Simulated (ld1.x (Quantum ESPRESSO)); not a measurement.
## Re: TM pseudisation with PBE, non-relativistic reference atom.

ld1.x (Quantum ESPRESSO) 7.5 input, shortened:

```
&input
   title='Re', zed=75., rel=0, dft='PBE', iswitch=3,
   config='[Xe] 4f14 5d5 6s0 6p0'
 /
 &inputp
   pseudotype=2, tm=.true., lloc=1,
   nlcc=.false.
 /
3
6S  1  0   0.00   0.00  2.00  2.00  0.0
5D  3  2   5.00   0.00  1.55  1.55  0.0
5P  2  1   6.00   0.00  1.80  1.80  0.0
 &test
   configts(1)='5p6 5d5 6s0 6p0'
 /
```

(1) Estimate the cutoffs (Ry, on a coarse ladder) from which the occupation-weighted sum of valence levels, in a spherical-Bessel basis at the reference potential, stays within 10 and 1 mRy of its value at 400 Ry.

(2) What does a ghost test show?

(3) Tests: 5p6 5d5 6s2 6p0; 5p6 5d5 6s1 6p0; 5p6 5d4 6s0 6p0; 5p6 5d5 6s0 6p1; 5p5 5d5 6s2 6p0; 5p6 5d5 6s1.5 6p0; 5p6 5d6 6s1 6p0. Which has the largest error in its energy relative to the reference configuration, and how large is it?

## Answers

(1) 40 Ry and 70 Ry.

(2) Ghost states, extra bound levels that the all-electron valence spectrum of the same l lacks: d at -694.2 eV, s at -39.7 eV. A true bound ghost makes a file unfit for plane-wave use.

(3) 5p5 5d5 6s2 6p0, with -207 meV (all-electron minus pseudo) on +27.92 eV.

Time and hardware: the run behind this needed 1.1 s (wall time) on one thread (processor not recorded).
